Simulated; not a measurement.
Cost and result for the atomization energy of C₂HBClF (`FC1=C(Cl)B1`) (6 atoms, 6 bonds).

Charge 0, multiplicity 1. All single points use the PBE0-D4/def2-TZVP geometry. Program: an electronic-structure code. All runs use 2 threads of an Arm Neoverse V1 on a shared host. Times are those of one run each, without the atoms' runs, and a repeat can differ threefold. Electronic energies, without spin–orbit coupling; frozen cores. CCSD(T)/CBS adds CCSD(T) − MP2 in def2-TZVPP to the MP2 limit, and its time is that of the two runs behind it. T1 = 0.013. HSE06 is the plane-wave form, built on full-range PBE exchange.

CCSD(T)/CBS is a level of theory with its own doubt, some kJ/mol a heavy atom from the limit and from the frozen cores, so smaller differences don't rank the functionals.

```
                             level  functions  wall time  atomization (kcal/mol)  difference from CCSD(T)/CBS  per bond
              revPBE-D4/def2-TZVPP        180      1.9 s                   597.8                         19.4       3.2
                BLYP-D4/def2-TZVPP        180      1.9 s                   589.0                         10.6       1.8
                  CCSD(T)/def2-SVP         79      2.5 s                   552.1                        -26.3      -4.4
               BHLYP-D4/def2-TZVPP        180      2.7 s                   555.8                        -22.6      -3.8
               HSE06-D4/def2-TZVPP        180        3 s                   600.2                         21.8       3.6
                 B2PLYP/def2-TZVPP        180      4.7 s                   579.2                          0.8       0.1
               PBE-QIDH/def2-TZVPP        180      4.7 s                   589.3                         10.9       1.8
r2SCAN-D4/def2-TZVPP (with forces)        180      4.8 s                   595.3                         16.9       2.8
             r2SCANh-D4/def2-TZVPP        180        5 s                   588.5                         10.1       1.7
                ωB97X-V/def2-TZVPP        180      7.5 s                   586.5                          8.1       1.4
                    MP2/def2-QZVPP        328       13 s                   601.7                         23.3       3.9
                CCSD(T)/def2-TZVPP        180       55 s                   561.7                        -16.7      -2.8
                 CCSD(T)/CBS(def2)          –       68 s                   578.4                          0.0       0.0
```

Leaving LDA and LC-ωPBE aside and taking each functional with its dispersion term where it has one, the values, not all of them listed here, spread over 64.4 kcal/mol, from BHLYP-D4 to PBE-D4. LDA lies +87.5 kcal/mol from PBE without D4, its usual overbinding. From r2SCAN to r2SCAN0 (25 % exact exchange), in def2-TZVPP and without D4, the atomization energy moves by −16.6 kcal/mol: exact exchange takes away binding that semilocal exchange gives to molecules. At CCSD(T), def2-SVP lies −26.2 kcal/mol from the extrapolated value and def2-TZVPP −16.7 kcal/mol: correlation converges slowly with the basis, and small sets miss more of it in the bonded molecule than in its fragments.
